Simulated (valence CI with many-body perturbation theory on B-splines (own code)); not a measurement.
Ra LXXV in three bases

Computed by configuration interaction combined with many-body perturbation theory (CI+MBPT): four valence electrons over a frozen Dirac-Fock core [Ne], a basis of 9 s, 9 p, 8 d, 6 f, 3 g, 1 h functions for each j, with the one-electron correlation potential Σ1, the two-electron term Σ2, the three-electron term Σ3, Breit, model QED; selected CI, second order for the rest, scaled by the run's own slope (own B-spline code, finite nucleus).

No measured spectrum was set against this ion. As an estimate, large intervals hold to a few tenths of a per cent, small ones and those within an open d or f shell to about a per cent.

The reference run has the lowest level (3s^2 3p1/2^2) J=0 and an ionisation energy of 10187.5 eV. Its largest variational space holds 20000 state functions.

Levels are named by their leading jj configuration (3d3/2^4 stands for four electrons in 3d with j = 3/2), which in mixed levels can hold well under half, so a name can repeat and another be missing.

Changed runs:
A. basis 6 s, 6 p, 5 d, 3 f, 1 g
B. basis 5 s, 5 p, 4 d, 2 f

Excitation energies of the reference run in cm⁻¹, and shifts in cm⁻¹:

```
                 Level  Reference       A      B
(3s^2 3p1/2 3p3/2) J=1    6625450    -111   -365
(3s^2 3p1/2 3p3/2) J=2    6714680     +24    +74
(3s 3p1/2^2 3p3/2) J=2    8451410    -143   -425
(3s 3p1/2^2 3p3/2) J=1    8701470     -44    -93
(3s^2 3p1/2 3d3/2) J=2    8836580    +103   +249
(3s^2 3p1/2 3d3/2) J=1    9320660    +357  +1295
(3s^2 3p1/2 3d5/2) J=2   10500300    +157   +485
(3s^2 3p1/2 3d5/2) J=3   10520500    +294   +933
(3s 3p1/2^2 3d3/2) J=1   10708700    +5.0   +3.1
(3s 3p1/2^2 3d3/2) J=2   10786000    +114   +403
(3s 3p1/2^2 3d5/2) J=3   12325500    +119   +301
(3s 3p1/2^2 3d5/2) J=2   12468300    +304  +1042
Ionisation energy (eV)    10187.5  -0.032  -0.12
```

Time and hardware: 3 timed runs behind this took 11 to 32 s of wall time each, on one thread of Arm Neoverse V1. The hosts were shared, so the times are rough.
